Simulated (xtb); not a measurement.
Cl2F4Ga2, singlet, at a GFN2-xTB geometry (such geometries of metal compounds can be far from the true shape); xtb with GFN2-xTB.

The xtb input:
```
$ xtb mol.xyz --gfn 2 --opt --json

# file mol.xyz
8

Ga     1.48853593    -0.00140692    -0.00941002
Ga    -1.48853593     0.00140692     0.00941002
Cl     0.00163966     1.67292292     0.00924832
F      2.46114585    -0.02111287     1.43230365
F      2.44287632     0.01647775    -1.46330522
Cl    -0.00163966    -1.67292292    -0.00924832
F     -2.44285519     0.00508666     1.46342443
F     -2.46116699    -0.00045154    -1.43242286
```

It wrote (shortened):

```
   ID    Z sym.   atoms
    1   31 Ga     1, 2
    2   17 Cl     3, 6
    3    9 F      4, 5, 7, 8

           -------------------------------------------------
          |                Calculation Setup                |
           -------------------------------------------------

molecular fragmentation (1/2 indicates fragments):
11111112
# atoms in fragment 1/2:     7     1
 fragment masses (1/2) :      267.35       19.00
CMA distance (Bohr)    :   5.764
constraining FC (au)   :  0.0500

           -------------------------------------------------
          |                 G F N 2 - x T B                 |
           -------------------------------------------------

          ...................................................
          :                      SETUP                      :
          :.................................................:
          :  # basis functions                  56          :
          :  # atomic orbitals                  52          :
          :  # shells                           20          :
          :  # electrons                        48          :
          :  max. iterations                   250          :
          :  Hamiltonian                  GFN2-xTB          :
          :  restarted?                      false          :
          :  GBSA solvation                  false          :
          :  PC potential                    false          :
          :  electronic temp.          300.0000000     K    :
          :  accuracy                    1.0000000          :
          :  -> integral cutoff          0.2500000E+02      :
          :  -> integral neglect         0.1000000E-07      :
          :  -> SCF convergence          0.1000000E-05 Eh   :
          :  -> wf. convergence          0.1000000E-03 e    :
          :  Broyden damping             0.4000000          :
          :  net charge                          0          :
          :  unpaired electrons                  0          :
          ...................................................

 iter      E             dE          RMSdq      gap      omega  full diag
   1    -30.7277031 -0.307277E+02  0.140E+01    6.95       0.0  T
   2    -30.8402045 -0.112501E+00  0.124E+01    5.92       1.0  T
   3    -30.8414607 -0.125617E-02  0.386E+00    6.15       1.0  T
   4    -30.8427528 -0.129209E-02  0.554E-01    5.99       1.0  T
   5    -30.8427909 -0.381722E-04  0.470E-01    6.10       1.0  T
   6    -30.8429849 -0.193951E-03  0.101E-01    6.06       1.0  T
   7    -30.8429927 -0.785792E-05  0.666E-02    6.07       1.0  T
   8    -30.8430009 -0.813334E-05  0.673E-02    6.07       1.0  T
   9    -30.8430021 -0.124106E-05  0.118E-02    6.07       3.0  T
  10    -30.8430026 -0.515352E-06  0.238E-03    6.07      14.8  T
  11    -30.8430026 -0.192881E-07  0.476E-04    6.07      74.2  T
  12    -30.8430026 -0.106693E-08  0.250E-04    6.07     141.4  T

   *** convergence criteria satisfied after 12 iterations ***

         :::::::::::::::::::::::::::::::::::::::::::::::::::::
         ::                     SUMMARY                     ::
         :::::::::::::::::::::::::::::::::::::::::::::::::::::
         :: total energy             -30.823792979878 Eh    ::
         :: gradient norm              0.000012503144 Eh/a0 ::
         :: HOMO-LUMO gap              6.071354564901 eV    ::
         ::.................................................::
         :: SCC energy               -30.842994277369 Eh    ::
         :: -> isotropic ES            0.108650684314 Eh    ::
         :: -> anisotropic ES          0.006477403439 Eh    ::
         :: -> anisotropic XC         -0.001592887475 Eh    ::
         :: -> dispersion             -0.008303343094 Eh    ::
         :: repulsion energy           0.019201297491 Eh    ::
         :: add. restraining           0.000000000000 Eh    ::
         :: total charge              -0.000000000000 e     ::
         :::::::::::::::::::::::::::::::::::::::::::::::::::::

      -----------------------------------------------------------
     |                   =====================                   |
     |                        A N C O P T                        |
     |                   =====================                   |
     |               Approximate Normal Coordinate               |
     |                Rational Function Optimizer                |
      -----------------------------------------------------------
      -----------------------------------------------------------
     |                   =====================                   |
     |                        A N C O P T                        |
     |                   =====================                   |
     |               Approximate Normal Coordinate               |
     |                Rational Function Optimizer                |
      -----------------------------------------------------------

          ...................................................
          :                      SETUP                      :
          :.................................................:
          :   optimization level            normal          :
          :   max. optcycles                   200          :
          :   ANC micro-cycles                  20          :
          :   degrees of freedom                18          :
          :.................................................:
          :   RF solver                   davidson          :
          :   write xtbopt.log                true          :
          :   linear?                        false          :
          :   energy convergence         0.5000000E-05 Eh   :
          :   grad. convergence          0.1000000E-02 Eh/α :
          :   maxmium RF displ.          1.0000000          :
          :   Hlow (freq-cutoff)         0.1000000E-01      :
          :   Hmax (freq-cutoff)         5.0000000          :
          :   S6 in model hess.         20.0000000          :
[...]
 * total energy  :   -30.8237930 Eh     change       -0.3193890E-10 Eh
   *** GEOMETRY OPTIMIZATION CONVERGED AFTER 1 ITERATIONS ***
[...]
         ::                     SUMMARY                     ::
         :::::::::::::::::::::::::::::::::::::::::::::::::::::
         :: total energy             -30.823792979910 Eh    ::
         :: gradient norm              0.000012783288 Eh/a0 ::
         :: HOMO-LUMO gap              6.071377077902 eV    ::
         ::.................................................::
         :: SCC energy               -30.842994277401 Eh    ::
         :: -> isotropic ES            0.108653851668 Eh    ::
         :: -> anisotropic ES          0.006477372807 Eh    ::
         :: -> anisotropic XC         -0.001592928918 Eh    ::
         :: -> dispersion             -0.008303349181 Eh    ::
         :: repulsion energy           0.019201297491 Eh    ::
         :: add. restraining           0.000000000000 Eh    ::
         :: total charge               0.000000000000 e     ::
         :::::::::::::::::::::::::::::::::::::::::::::::::::::

           -------------------------------------------------
          |                Property Printout                |
           -------------------------------------------------

    * Orbital Energies and Occupations

         #    Occupation            Energy/Eh            Energy/eV
      -------------------------------------------------------------
         1        2.0000           -1.1555032             -31.4428
       ...           ...                  ...                  ...
        12        2.0000           -0.5524072             -15.0318
        13        2.0000           -0.5515694             -15.0090
        14        2.0000           -0.5469191             -14.8824
        15        2.0000           -0.5467906             -14.8789
        16        2.0000           -0.5438993             -14.8003
        17        2.0000           -0.5415797             -14.7371
        18        2.0000           -0.5391633             -14.6714
        19        2.0000           -0.5357748             -14.5792
        20        2.0000           -0.5334951             -14.5171
        21        2.0000           -0.5312205             -14.4552
        22        2.0000           -0.5310933             -14.4518
        23        2.0000           -0.5309254             -14.4472
        24        2.0000           -0.5308594             -14.4454 (HOMO)
        25                         -0.3077404              -8.3740 (LUMO)
        26                         -0.2982141              -8.1148
        27                         -0.1287680              -3.5040
        28                         -0.1148200              -3.1244
        29                         -0.1127061              -3.0669
        30                         -0.1122344              -3.0541
        31                         -0.0984759              -2.6797
        32                         -0.0945194              -2.5720
        33                         -0.0920058              -2.5036
        34                         -0.0918571              -2.4996
        35                         -0.0856386              -2.3303
       ...                                ...                  ...
        52                          1.3948829              37.9567
      -------------------------------------------------------------
                  HL-Gap            0.2231190 Eh            6.0714 eV
             Fermi-level           -0.4192999 Eh          -11.4097 eV

     #   Z          covCN         q      C6AA      α(0)
     1  31 Ga       3.457     0.212   213.357    32.757
     2  31 Ga       3.457     0.212   213.357    32.757
     3  17 Cl       1.569     0.166    94.371    14.862
     4   9 F        0.693    -0.189    11.137     3.940
     5   9 F        0.693    -0.189    11.137     3.940
     6  17 Cl       1.569     0.166    94.371    14.862
     7   9 F        0.693    -0.189    11.137     3.940
     8   9 F        0.693    -0.189    11.137     3.940

 Mol. C6AA /au·bohr⁶  :       3653.449087
 Mol. C8AA /au·bohr⁸  :     231093.179759
 Mol. α(0) /au        :        110.998517

Wiberg/Mayer (AO) data.
largest (>0.10) Wiberg bond orders for each atom

 ---------------------------------------------------------------------------
     #   Z sym  total        # sym  WBO       # sym  WBO       # sym  WBO
 ---------------------------------------------------------------------------
     1  31 Ga   3.851 --     4 F    1.163     5 F    1.163     6 Cl   0.726
                             3 Cl   0.726
     2  31 Ga   3.851 --     8 F    1.163     7 F    1.163     3 Cl   0.726
                             6 Cl   0.726
     3  17 Cl   1.873 --     2 Ga   0.726     1 Ga   0.726     6 Cl   0.163
     4   9 F    1.370 --     1 Ga   1.163
     5   9 F    1.370 --     1 Ga   1.163
     6  17 Cl   1.873 --     1 Ga   0.726     2 Ga   0.726     3 Cl   0.163
     7   9 F    1.370 --     2 Ga   1.163
     8   9 F    1.370 --     2 Ga   1.163
 ---------------------------------------------------------------------------

Topologies differ in total number of bonds
Writing topology from bond orders to xtbtopo.mol

molecular dipole:
                 x           y           z       tot (Debye)
 q only:        0.000      -0.000      -0.000
   full:        0.000      -0.000      -0.000       0.000
molecular quadrupole (traceless):
                xx          xy          yy          xz          yz          zz
 q only:      -11.720       0.023      12.601       0.069       0.074      -0.881
  q+dip:      -21.917       0.040      20.113       0.150       0.101       1.804
   full:      -17.558       0.037      20.667       0.091       0.131      -3.109

optimized geometry written to: xtbopt.xyz

           -------------------------------------------------
          | TOTAL ENERGY              -30.823792979910 Eh   |
          | GRADIENT NORM               0.000012783288 Eh/α |
          | HOMO-LUMO GAP               6.071377077902 eV   |
           -------------------------------------------------
```
